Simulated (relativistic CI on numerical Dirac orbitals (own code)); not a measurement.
**Radial parameters of Mc⁸⁶⁺**

These numbers are calculated, not measured: Dirac-Coulomb-Breit CI, KLI orbitals optimised for each configuration, model QED, unscaled Slater integrals (own radial code, finite nucleus).

Slater integrals F^k, G^k are unscaled and averaged over j, outside the closed core [Ar]; ζ comes from projecting the Hamiltonian with its Breit term on Σ l·s of the shell.

- 3d10 4p: ζ(4p) = 6.1879e+06 cm⁻¹; <r>(4p) = 0.214, <r^2>(4p) = 0.05253 (bohr units).
- 3d10 4d: ζ(4d) = 645680 cm⁻¹; <r>(4d) = 0.2154, <r^2>(4d) = 0.05334 (bohr units).
- 3d10 4f: ζ(4f) = 149420 cm⁻¹; <r>(4f) = 0.1944, <r^2>(4f) = 0.04231 (bohr units).

Averages of the first 10 configurations, taken without configuration mixing, which lowers the lowest level and can move excited configurations by several eV; other configurations of the list can lie among them:

```json
{"Configuration": "3d10 4s", "Parity": "even", "States": "2", "Average energy above the lowest level (eV)": "0.9"}
{"Configuration": "3d10 4p", "Parity": "odd", "States": "6", "Average energy above the lowest level (eV)": "982.2"}
{"Configuration": "3d10 4d", "Parity": "even", "States": "10", "Average energy above the lowest level (eV)": "1783.3"}
{"Configuration": "3d10 4f", "Parity": "odd", "States": "14", "Average energy above the lowest level (eV)": "2199.0"}
{"Configuration": "3d10 5s", "Parity": "even", "States": "2", "Average energy above the lowest level (eV)": "3554.6"}
{"Configuration": "3d10 5p", "Parity": "odd", "States": "6", "Average energy above the lowest level (eV)": "4025.2"}
{"Configuration": "3d9 4s2", "Parity": "even", "States": "10", "Average energy above the lowest level (eV)": "4290.4"}
{"Configuration": "3d10 5d", "Parity": "even", "States": "10", "Average energy above the lowest level (eV)": "4412.7"}
{"Configuration": "3d10 5f", "Parity": "odd", "States": "14", "Average energy above the lowest level (eV)": "4607.5"}
{"Configuration": "3d9 4p2", "Parity": "even", "States": "150", "Average energy above the lowest level (eV)": "6254.2"}
```

The calculation behind this needed 1.5 s (wall time) on one thread (processor not recorded).
